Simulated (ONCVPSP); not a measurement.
Logarithmic derivatives: Cu (Z = 29), ONCV

| Item | Value |
| --- | --- |
| Element | copper (Cu) |
| Generator | ONCVPSP 4.0.1 |
| Type | optimised norm-conserving Vanderbilt (ONCV) |
| Functional | LDA (Perdew-Zunger) |
| Relativity | scalar-relativistic |
| Frozen core | [Ne] |
| Valence charge | 19 |
| Reference configuration | 3s2 3p6 3d10 4s1 |
| Partial waves | 3s+4s: rc 1.30 bohr, ncon 3, nbas 6, qcut 12.2 1/bohr, 3 projectors, debl 0.7 Ha; 3p: rc 0.65 bohr, ncon 3, nbas 6, qcut 14.8 1/bohr, 3 projectors, debl 3.3 Ha; 3d: rc 0.70 bohr, ncon 3, nbas 7, qcut 11.8 1/bohr, 2 projectors, debl 3.6 Ha |
| Local potential | polynomial inside 0.45 bohr (lpopt 5, dvloc0 0 Ha) |
| Core correction | none |

The phase is arctan(r·R′/R) of the radial function R(r), unwrapped; energies in Ha, scanned from -6 to 5 Ha. A pole is an energy at which the radial function vanishes at the test radius. The pseudo phase is shifted by a multiple of π to meet the all-electron one at the reference energy, and phase errors are pseudo minus all-electron; the curves can meet again beyond the range given. Levels narrower than the energy grid can be missing from the lists of poles.

```tsv
channel	radius (bohr)	reference energy (Ha)	poles, all-electron	poles, pseudo	unbroken range about the reference energy with phases within 0.05 rad	phase error 1 Ha above the reference energy (rad)
s	1.32	-0.18	-3.79	-3.79	the whole range	+0.000
p	0.66	-2.65	none	none	the whole range	+0.000
d	0.71	-0.20	none	none	the whole range	-0.000
```

Note: ghosts flagged at negative energy: p at -553.4 eV; GHOST(+) flagged for s at 489.8 eV. A true bound ghost makes a file unfit for plane-wave use.

Phases in the d channel:

| E (Ha) | all-electron | pseudo |
| --- | --- | --- |
| -5.96 | 0.723 | 0.721 |
| -5.40 | 0.635 | 0.633 |
| -4.84 | 0.528 | 0.526 |
| -4.28 | 0.397 | 0.395 |
| -3.72 | 0.240 | 0.238 |
| -3.16 | 0.057 | 0.056 |
| -2.60 | -0.144 | -0.145 |
| -2.04 | -0.350 | -0.351 |
| -1.48 | -0.544 | -0.545 |
| -0.92 | -0.717 | -0.718 |
| -0.36 | -0.863 | -0.863 |
| 0.20 | -0.984 | -0.984 |
| 0.76 | -1.083 | -1.084 |
| 1.32 | -1.166 | -1.166 |
| 1.88 | -1.234 | -1.235 |
| 2.44 | -1.292 | -1.293 |
| 3.00 | -1.342 | -1.342 |
| 3.56 | -1.385 | -1.386 |
| 4.12 | -1.423 | -1.424 |
| 4.68 | -1.458 | -1.458 |

Time and hardware: the ONCVPSP run behind this needed 3 s on one thread (processor not recorded).
